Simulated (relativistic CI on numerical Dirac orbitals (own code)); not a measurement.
# Inner-shell lines of Se XVIII

Computed by Dirac-Coulomb-Breit CI, KLI orbitals optimised for each configuration, model QED, valence Slater integrals scaled by 0.85 (own radial code, finite nucleus).

CI space (outside the closed core 1s2 2s2): 2p⁶3s²3p⁵, 2p⁵3s²3p⁵3d, 2p⁵3s²3p⁵4s, 2p⁵3s²3p⁵4d, 2p⁵3s3p⁶4d, 2p⁵3s3p⁶4s, 2p⁶3s3p⁶. Levels of other configurations are missing.

The table holds the strongest lines. The upper levels have an inner-shell vacancy. Auger decay, open to those above the ionisation limit, is not computed, and radiative decays to configurations outside the model are missing too. Absolute energies can be off by a few tenths of a per cent, so close lines can change order. LS names give the leading component, which can be well under half, for lower levels too. Brackets number the levels in order of energy.

```tsv
λ (Å)	Upper	Lower	A (s⁻¹)	gA (s⁻¹)
8.4102	2p⁵3s²3p⁵3d ⁴F5/2 [26]	2p⁶3s²3p⁵ ²P°3/2 [1]	1.17e+13	7.02e+13
8.38755	2p⁵3s²3p⁵3d ²P1/2 [41]	2p⁶3s²3p⁵ ²P°1/2 [2]	3.46e+13	6.92e+13
8.37584	2p⁵3s²3p⁵3d ²D3/2 [42]	2p⁶3s²3p⁵ ²P°1/2 [2]	3.70e+13	1.48e+14
8.37101	2p⁵3s²3p⁵3d ²D3/2 [37]	2p⁶3s²3p⁵ ²P°3/2 [1]	3.30e+13	1.32e+14
8.36958	2p⁵3s²3p⁵3d ²D5/2 [38]	2p⁶3s²3p⁵ ²P°3/2 [1]	1.96e+13	1.17e+14
8.36342	2p⁵3s²3p⁵3d ²F5/2 [40]	2p⁶3s²3p⁵ ²P°3/2 [1]	8.92e+12	5.35e+13
8.20639	2p⁵3s²3p⁵3d ²D3/2 [63]	2p⁶3s²3p⁵ ²P°1/2 [2]	1.23e+13	4.94e+13
8.20113	2p⁵3s²3p⁵3d ²S1/2 [54]	2p⁶3s²3p⁵ ²P°3/2 [1]	3.68e+13	7.36e+13
8.19556	2p⁵3s²3p⁵3d ²P1/2 [64]	2p⁶3s²3p⁵ ²P°1/2 [2]	2.73e+13	5.45e+13
8.17841	2p⁵3s²3p⁵3d ⁴F5/2 [59]	2p⁶3s²3p⁵ ²P°3/2 [1]	7.79e+12	4.67e+13
8.16702	2p⁵3s²3p⁵3d ²D5/2 [62]	2p⁶3s²3p⁵ ²P°3/2 [1]	3.13e+13	1.88e+14
8.16471	2p⁵3s²3p⁵3d ²D3/2 [65]	2p⁶3s²3p⁵ ²P°1/2 [2]	3.12e+13	1.25e+14
8.16209	2p⁵3s²3p⁵3d ²D3/2 [63]	2p⁶3s²3p⁵ ²P°3/2 [1]	2.65e+13	1.06e+14
6.98305	2p⁵3s²3p⁵4d ²D5/2 [99]	2p⁶3s²3p⁵ ²P°3/2 [1]	6.22e+12	3.73e+13
6.96368	2p⁵3s3p⁶4d ²P°3/2 [173]	2p⁶3s3p⁶ ²S1/2 [3]	1.54e+13	6.15e+13
6.96006	2p⁵3s²3p⁵4d ²P1/2 [127]	2p⁶3s²3p⁵ ²P°1/2 [2]	1.87e+13	3.74e+13
6.95843	2p⁵3s²3p⁵4d ²D3/2 [128]	2p⁶3s²3p⁵ ²P°1/2 [2]	1.62e+13	6.46e+13
6.95428	2p⁵3s²3p⁵4d ²D5/2 [110]	2p⁶3s²3p⁵ ²P°3/2 [1]	7.02e+12	4.21e+13
6.81328	2p⁵3s3p⁶4d ²P°3/2 [181]	2p⁶3s3p⁶ ²S1/2 [3]	9.30e+12	3.72e+13
6.80657	2p⁵3s²3p⁵4d ²D5/2 [145]	2p⁶3s²3p⁵ ²P°3/2 [1]	8.33e+12	5.00e+13
```

The run behind this took 0.49 s (wall time) on one thread (processor not recorded).
